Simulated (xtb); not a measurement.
Input for xtb:
```
$ xtb mol.xyz --gfn 0 --uhf 1 --etemp 5000 --json

# file mol.xyz
7

C      1.31120828    -0.15668231    -0.21200825
N      0.11562011    -0.33131293    -0.26397662
C     -1.07674994     0.25688588     0.27315521
H      1.96810973     0.54605768     0.28532144
H     -1.70417788     0.56801654    -0.56204592
H     -1.60723309    -0.51156564     0.83538198
H     -0.87278958     1.11546051     0.92229710
```

Task: What does this run give for the total energy (a free energy at this electronic temperature), partial charges in atom order?

Result: 
| Quantity | Value |
|---|---|
| total energy (a free energy at this electronic temperature) | -9.315320 Ha |
| partial charges in atom order | C1 0.19, N2 -0.64, C3 0.13, H4 0.09, H5 0.09, H6 0.09, H7 0.06 |
